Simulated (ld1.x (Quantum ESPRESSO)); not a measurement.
# Building the TM potential for chromium (PBEsol, scalar-relativistic).

ld1.x (Quantum ESPRESSO) 7.5 input, shortened:

```
&input
   title='Cr', zed=24., rel=1, dft='PBESOL', iswitch=3,
   config='[Ar] 3d4 4s2 4p0'
 /
 &inputp
   pseudotype=2, tm=.true., lloc=2,
   nlcc=.true.
 /
3
3S  1  0   2.00   0.00  1.10  1.10  0.0
3P  2  1   6.00   0.00  1.40  1.40  0.0
3D  3  2   4.00   0.00  1.60  1.60  0.0
 &test
   configts(1)='3s2 3p6 3d4 4s2 4p0'
 /
```

Occupied shells without a wave of their own: 4s. They enter only through the test configuration that unscreens the potential, and ld1.x also counts them in the model core charge.

All-electron outer shells of the reference configuration (PBEsol, scalar-relativistic, ld1.x):

```csv
shell,level (eV),outermost node (bohr),outermost maximum (bohr)
2s,-670.81,0.09,0.24
2p,-564.71,–,0.20
3s,-77.75,0.36,0.78
3p,-49.17,0.33,0.80
3d,-6.02,–,0.82
4s,-4.93,1.11,2.61
4p,-1.39,1.23,3.48
```

Calculated quality:

```
Cutoffs needed           : 120 Ry and 180 Ry (the cutoffs (Ry, on a coarse ladder) from which the occupation-weighted sum of valence levels, in a spherical-Bessel basis at the reference potential, stays within 10 and 1 mRy of its value at 400 Ry)
Ghost test               : no extra level below or beside the all-electron valence levels (s, p, d, f tested) (spherical-Bessel basis up to 400 Ry, 20 bohr box)
Largest excitation error : -1555 meV (all-electron minus pseudo) for 3s2 3p6 3d2 4s0 4p0, out of 7 test configurations
```

ld1.x takes every shell without a wave as core, so the model core holds the 4s electrons as well and exchange and correlation see them twice. This cancels in the reference configuration, but the file is broken for other ones, and its errors say nothing about a proper core correction.

Generation and tests took about 1.6 s on one core of a shared server CPU.
